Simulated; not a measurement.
# Ligand exchange: SiHI3 + C2HFI2 → SiI4 + C2H2FI

Species: SiHI3 (triiodosilane) `I[SiH](I)I`, singlet; C2HFI2 `F/C(I)=C\I`, singlet; SiI4 `I[Si](I)(I)I`, singlet; C2H2FI `F/C=C/I`, singlet. The partners trade H for I: Si–H and C–I bonds give way to Si–I and C–H.

Shapes, held fixed at every level: PBE0-D4/def2-TZVP. Programs: an electronic-structure code. The zero-point and thermal change to 298 K, harmonic and unscaled (PBE0-D4/def2-TZVP), is +8.4 kJ/mol.

| level | kind | ΔH(298 K) (kJ/mol) | less CCSD(T)/def2-TZVPP | core time (sum over the molecules) |
| --- | --- | --- | --- | --- |
| r2SCAN-D4/def2-TZVPP | meta-GGA | -115.2 | -1.3 | 57 s |
| PBE0-D4/def2-TZVPP | global hybrid | -122.9 | -9.0 | 46 s |
| wB97X-V/def2-TZVPP | range-separated hybrid | -117.5 | -3.6 | 99 s |
| B2PLYP/def2-TZVPP | double hybrid | -114.6 | -0.7 | 84 s |
| MP2/def2-TZVPP | perturbation theory | -123.9 | -10.0 | – |
| CCSD(T)/def2-SVP | coupled cluster or CI | -114.3 | -0.4 | 80 s |
| CCSD(T)/def2-TZVPP | coupled cluster or CI | -113.9 | 0.0 | 7.7 min |

The highest level, CCSD(T)/def2-TZVPP, gives ΔH(298 K) = -113.9 kJ/mol; the levels span -123.9 to -113.9. The column of differences is taken from that level and isn't an error. No measured value is set beside it here. For atoms past krypton def2 sets carry core potentials with scalar relativity. Outer-core shells of I are correlated in most correlated rows, in sets that cover them unevenly. Core time is wall time times threads, on shared x86 and Arm servers, and rough.

Timing: 28 timed runs behind this (inputs of 5 to 6 atoms) took 2.2 s to 4.4 min of wall time each (median 9.8 s), on 2 to 4 threads of AMD EPYC 7R13 or Intel Xeon 6975P-C (where recorded), plus one NVIDIA H100 GPU for 4 of the runs. Some hosts and some GPUs were shared, and the program was a development build.
